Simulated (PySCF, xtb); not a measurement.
CH₅GaO₂, SMILES C[O][GaH][OH].

xtb with GFN2-xTB at its own geometry gives an orbital gap of 4.58 eV and a dipole moment of 1.44 D.

The structure is a stationary point at PBE-D3(BJ)/def2-SVP. One conformer was computed; it need not be the lowest.

### Question
What does r2SCAN/def2-TZVP in PySCF give? (Estimate from the structure and the level; the computed values follow.)

### Answer
gap 5.45 eV (levels -6.53 and -1.08 eV), dipole 1.70 D.
